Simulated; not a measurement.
Neutral tungsten, 74 electrons, occupied as [Xe] 4f14 5d4 6s2.

Calculated with a radial shooting solver on a logarithmic mesh with Libxc functionals: scalar-relativistic Kohn-Sham, AM05, spin-unpolarised, spherical densities, finite nucleus; Fermi nuclear charge, rms radius 5.3658 fm.

Energy parts (eV):
total: -438945.17
kinetic: 483377.34
electron-nucleus: -1085375.86
Hartree: 171587.33
exchange-correlation: -8533.98

Orbitals (lengths in bohr, moments of r in powers of bohr; r(max) is where P^2 peaks):
| orbital | occ. | eigenvalue (eV) | r(max) |
|---|---|---|---|
| 1s | 2 | -69415.18 | 0.01147 |
| 2s | 2 | -11983.04 | 0.06572 |
| 2p | 6 | -10485.42 | 0.05390 |
| 3s | 2 | -2759.309 | 0.1854 |
| 3p | 6 | -2315.643 | 0.1835 |
| 3d | 10 | -1804.040 | 0.1493 |
| 4s | 2 | -568.5524 | 0.4208 |
| 4p | 6 | -422.9206 | 0.4413 |
| 4d | 10 | -238.1519 | 0.4522 |
| 5s | 2 | -79.0734 | 0.9621 |
| 5p | 6 | -43.2168 | 1.091 |
| 4f | 14 | -33.2821 | 0.4281 |
| 6s | 2 | -5.6744 | 2.653 |
| 5d | 4 | -4.4752 | 1.494 |
| 6p | 0 | -1.2860 | 3.730 |

The highest occupied level is 5d at -4.475 eV. For comparison, the ionisation energy in NIST's Atomic Spectra Database is 7.864 eV (measured). In exact Kohn-Sham theory the highest level is minus the ionisation energy, but local and semilocal functionals leave it too shallow, through self-interaction and a potential that decays too fast; potentials with the right tail come closer. The density falls to 0.001 e/bohr^3 at r = 4.78 bohr.

Beside tabulated values, note that spin-unpolarised runs miss the spin-polarisation part of the exchange energy of open shells.

The calculation behind this took 0.18 s on one thread (processor not recorded).
